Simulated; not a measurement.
C₂₂H₂₈⁺, a nanocrystal cut from cubic diamond. Total charge 1; doublet. Geometry PBE-D4/def2-SVP, that of the neutral singlet; atoms count from 1.

```xyz
50

C    -0.6956   -1.1402   -2.3692
C    -0.8878   -2.5566   -0.2691
C    -1.5634    1.2146   -2.3825
C     0.9087    0.7860   -2.4399
C     0.7118   -0.6053   -0.3431
C     2.3414    1.3210   -0.4114
C    -0.1502    1.7428   -0.3535
C     2.1514   -0.0771    1.6620
C    -1.7527   -0.1814   -0.2829
C    -1.9463   -1.6047    1.7978
C    -0.3399    0.3461    1.7174
C     0.5264   -2.0284    1.7335
C     1.2884    2.2794    1.6553
C    -0.4631    0.2787   -2.9143
C    -0.6615   -1.1431   -0.8316
C    -0.8462   -2.5419    1.2680
C    -1.5201    1.2349   -0.8475
C     0.9732    0.8198   -0.9036
C     0.7797   -0.6050    1.2091
C     2.3900    1.3440    1.1254
C    -0.0832    1.7714    1.1870
C    -1.7131   -0.1856    1.2589
H    -1.6767   -1.5321   -2.7178
H     0.0830   -1.8341   -2.7569
H    -0.1079   -3.2420   -0.6690
H    -1.8682   -2.9435   -0.6254
H    -2.5613    0.8704   -2.7310
H    -1.4190    2.2421   -2.7814
H     1.7180    0.1289   -2.8288
H     1.1033    1.8056   -2.8404
H     1.5104   -1.2845   -0.7280
H     3.1422    0.6606   -0.8123
H     2.5308    2.3386   -0.8192
H     0.0191    2.7727   -0.7447
H     2.9487   -0.7642    1.3010
H     2.2014   -0.0839    2.7734
H    -2.7482   -0.5501   -0.6228
H    -2.9474   -1.9720    1.4836
H    -1.9402   -1.5959    2.9094
H    -0.3085    0.3608    2.8315
H     1.3334   -2.7038    1.3720
H     0.5824   -2.0282    2.8447
H     1.4562    3.3157    1.2896
H     1.3209    2.3200    2.7657
H    -0.4903    0.2606   -4.0250
H    -1.0106   -3.5703    1.6553
H    -2.3140    1.9104   -0.4573
H     3.3847    1.7075    1.4616
H    -0.8841    2.4443    1.5675
H    -2.5060    0.4967    1.6390
```

Single mean-field runs in def2-TZVP are fitted with def2-universal-jkfit.

(1) Estimate the Mulliken populations of the heavy atoms from the PBE0/def2-TZVP orbitals of the program.

(2) Where does the spin sit?

(3) And the Mayer bond orders between heavy atoms (over 0.3)?

Answers

(1) 
| atom | charge (e) | spin (α − β) |
| --- | --- | --- |
| C1 | -0.29 | 0.04 |
| C2 | -0.29 | 0.07 |
| C3 | -0.32 | 0.01 |
| C4 | -0.29 | 0.01 |
| C5 | -0.22 | 0.07 |
| C6 | -0.29 | 0.01 |
| C7 | -0.26 | 0.02 |
| C8 | -0.29 | 0.04 |
| C9 | -0.26 | 0.03 |
| C10 | -0.31 | 0.04 |
| C11 | -0.26 | 0.03 |
| C12 | -0.29 | 0.07 |
| C13 | -0.32 | 0.01 |
| C14 | 0.13 | 0.02 |
| C15 | 0.10 | 0.03 |
| C16 | 0.12 | 0.02 |
| C17 | 0.06 | 0.05 |
| C18 | 0.09 | 0.05 |
| C19 | 0.10 | 0.03 |
| C20 | 0.13 | 0.02 |
| C21 | 0.06 | 0.05 |
| C22 | 0.06 | 0.03 |
Mulliken values depend strongly on the basis.

(2) Summed by element: C 0.75, H 0.25, of 1 unpaired in all. Largest on single atoms: C12 0.07, C2 0.07, C5 0.07.

(3) C1–C14 0.99 (1.54 Å); C1–C15 0.98 (1.54 Å); C2–C15 0.90 (1.54 Å); C2–C16 1.01 (1.54 Å); C3–C14 1.01 (1.54 Å); C3–C17 0.95 (1.54 Å); C4–C14 1.01 (1.54 Å); C4–C18 0.97 (1.54 Å); C5–C15 1.06 (1.55 Å); C5–C18 1.00 (1.55 Å); C5–C19 1.06 (1.55 Å); C6–C18 0.97 (1.54 Å); C6–C20 1.01 (1.54 Å); C7–C17 1.00 (1.54 Å); C7–C18 1.05 (1.55 Å); C7–C21 1.00 (1.54 Å); C8–C19 0.97 (1.54 Å); C8–C20 0.99 (1.54 Å); C9–C15 1.05 (1.55 Å); C9–C17 0.96 (1.54 Å); C9–C22 1.00 (1.54 Å); C10–C16 1.02 (1.54 Å); C10–C22 0.91 (1.54 Å); C11–C19 1.05 (1.55 Å); C11–C21 0.96 (1.54 Å); C11–C22 1.00 (1.54 Å); C12–C16 1.01 (1.54 Å); C12–C19 0.90 (1.54 Å); C13–C20 1.01 (1.54 Å); C13–C21 0.95 (1.54 Å).
